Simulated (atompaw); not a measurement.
Cutoff test, francium (Fr), PAW (atompaw)

* Element: Fr (Z = 87)
* Generator: atompaw 4.2.0.5
* Type: PAW
* Functional: PBE
* Relativity: scalar-relativistic
* Frozen core: [Xe] 4f14 5d10
* Valence charge: 9
* Reference configuration: 6s2 6p6 7s1 7p0
* Partial waves: 6s (bound): rc 1.95 bohr; 7s (bound): rc 3.00 bohr; 6p (bound): rc 3.00 bohr; 7p (bound, empty): rc 3.00 bohr; 6d channel at 0.1 Ry: rc 3.00 bohr; 6d channel at 1.25 Ry: rc 3.00 bohr
* Local potential: bessel scheme, radius 3.00 bohr
* Core correction: smooth core density matched at 1.55 bohr
* Augmentation charge: besselshape compensation charge, radius 2.75 bohr; PAW radius 3.00 bohr; waves and projectors: custom rrkj vanderbiltortho

The pseudo-atom Hamiltonian at the reference potential is diagonalised in spherical Bessel functions j_l(qr) that vanish at 20 bohr, with q² up to the cutoff. All-electron valence levels (Ry): 6s -2.0915, 7s -0.1595, 6p -0.8973, 7p -0.0445.

Question: How do the lowest levels (Ry) of each channel move with the cutoff, and are there ghosts?

Answer:

```
cutoff (Ry)     s #1     s #2    s #3     p #1     p #2     d #1    f #1  Σ f·Δε (mRy)
          8  -2.0908  -0.1577  0.0103  -0.8964  -0.0430  -0.0149  0.0778           8.1
         10  -2.0908  -0.1592  0.0098  -0.8971  -0.0434  -0.0152  0.0778           2.7
         12  -2.0909  -0.1594  0.0097  -0.8971  -0.0435  -0.0152  0.0778           2.3
         18  -2.0912  -0.1594  0.0097  -0.8973  -0.0436  -0.0152  0.0778           0.6
         21  -2.0913  -0.1594  0.0097  -0.8973  -0.0436  -0.0152  0.0778           0.4
         25  -2.0914  -0.1594  0.0097  -0.8973  -0.0436  -0.0152  0.0778           0.2
        400  -2.0915  -0.1595  0.0097  -0.8973  -0.0436  -0.0152  0.0778           0.0
```

Result: no extra level below or beside the all-electron valence levels (s, p, d, f tested); 10 mRy is reached at 8 Ry and 1 mRy at 18 Ry.

The atompaw run behind this needed 2.1 min (wall time) on one thread (processor not recorded).
